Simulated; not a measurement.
`C[O][SnH]([CH3])[O]CC(F)(F)F` and `[F][Al]([F])[O]CC(F)(F)F` differ in one atom or group.

PBE0-D4/def2-TZVP geometries, multiplicity 1. Each molecule was computed in one conformer, which needn't be the lowest.

Elements past krypton have def2 core potentials.

| property | `C[O][SnH]([CH3])[O]CC(F)(F)F` |
| --- | --- |
| size of the dipole moment (PBE/def2-TZVPP) / D | 2.50 |
| LUMO energy (B3LYP/def2-TZVPP) / eV | -0.57 |
| size of the dipole moment (ωB97M-V/def2-TZVPP) / D | 2.57 |
| LUMO energy (PBE0/def2-TZVPP) / eV | -0.23 |
| HOMO energy (ωB97M-V/def2-TZVPP) / eV | -10.18 |
| HOMO–LUMO gap (PBE/def2-TZVPP) / eV | 5.00 |

(1) Give the same properties after the change, and the shifts. (Estimate.)

## Answers

(1) The calculation gave: 
```csv
property,`[F][Al]([F])[O]CC(F)(F)F`,shift
size of the dipole moment (PBE/def2-TZVPP) / D,3.54,1.04
LUMO energy (B3LYP/def2-TZVPP) / eV,-0.55,0.02
size of the dipole moment (ωB97M-V/def2-TZVPP) / D,3.66,1.09
LUMO energy (PBE0/def2-TZVPP) / eV,-0.21,0.02
HOMO energy (ωB97M-V/def2-TZVPP) / eV,-11.46,-1.28
HOMO–LUMO gap (PBE/def2-TZVPP) / eV,6.11,1.11
```

Dipoles are sizes alone; their direction can turn.

B3LYP here is the variant with VWN-RPA as its local correlation; programs differ in this.

Positive LUMOs are unbound, so they and the gaps depend on the basis.

Wall times of runs on species here (11 to 19 atoms): PBE0-D4/def2-TZVPP single point (2 runs), 2.8 to 13 s each; PBE0-D4/def2-TZVP relaxation (2 runs), 42 to 80 s each. They ran on one NVIDIA H100 GPU, with 2 to 6 threads of AMD EPYC 7R13 (where recorded). Some hosts and some GPUs were shared, so the times are rough. The program was a development build.
